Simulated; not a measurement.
Results of a calculation; reference values are marked as such.
Isoelectronic series with 52 electrons, each ion in its NIST ground configuration. Code: a radial shooting solver on a logarithmic mesh with Libxc functionals. Model: scalar-relativistic Kohn-Sham, PBEsol, spin-polarised, spherical densities, finite nucleus; open shells are filled with parallel spins first (spin-orbit coupling, left out, can overturn this in heavy ions); Fermi nuclear charge, rms radius of each element as measured or else 0.836 A^(1/3) + 0.57 fm. Total energies (hartree) and orbital eigenvalues (Ry) (* marks an orbital that is empty in some or all of the ions):

| ion | configuration | E (hartree) | 5s down* | 5s up* |
|---|---|---|---|---|
| Ho15+ | [Kr] 4d10 4f4 5s2 | -12537.0606 | -23.38337 | -23.57111 |
| Yb18+ | [Kr] 4d10 4f6 | -13936.1295 | -29.79228 | -30.13233 |
| Ta21+ | [Kr] 4d10 4f6 | -15421.8989 | -37.77763 | -38.12358 |
| Os24+ | [Kr] 4d10 4f6 | -16996.9765 | -46.64890 | -47.00436 |
| Au27+ | [Kr] 4d10 4f6 | -18664.0395 | -56.42027 | -56.78798 |
| Pb30+ | [Kr] 4d10 4f6 | -20425.9363 | -67.11043 | -67.49261 |
| At33+ | [Kr] 4d10 4f6 | -22286.0473 | -78.74290 | -79.14146 |
| Ra36+ | [Kr] 4d10 4f6 | -24247.6078 | -91.34384 | -91.76050 |
| Pa39+ | [Kr] 4d10 4f6 | -26315.7384 | -104.9485 | -105.3849 |
| Pu42+ | [Kr] 4d10 4f6 | -28493.5860 | -119.5888 | -120.0465 |
| Bk45+ | [Kr] 4d10 4f6 | -30788.8755 | -135.3164 | -135.7971 |
| Fm48+ | [Kr] 4d10 4f6 | -33205.3633 | -152.1720 | -152.6774 |

Time and hardware: 12 timed runs behind this took 0.27 to 0.31 s of wall time each (median 0.28 s), on one thread (processor not recorded).
